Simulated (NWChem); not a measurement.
```
                    SMILES          formula       geometry optimised at
-  -----------------------  ---------------  --------------------------
A  [OH][Mo](=[O])([F])=[S]          MoHSO2F               PBE0/def2-SVP
B        C1O[SiH2]O[SiH2]1         CH6O2Si2  B3LYP/6-31G* (spherical d)
C            [NH2][Pb][OH]  PbNH3O, singlet               PBE0/def2-SVP
D                 B1NBNBN1           B3N3H6               PBE0/def2-SVP
```

Rank by dipole moment, lowest first, as NWChem gives it at PW6B95/def2-SVP; def2 core potentials past Kr. Flexible species stand in one conformer each, which need not be the lowest.

D (0.00 D), B (1.33 D), C (2.40 D), A (2.72 D)
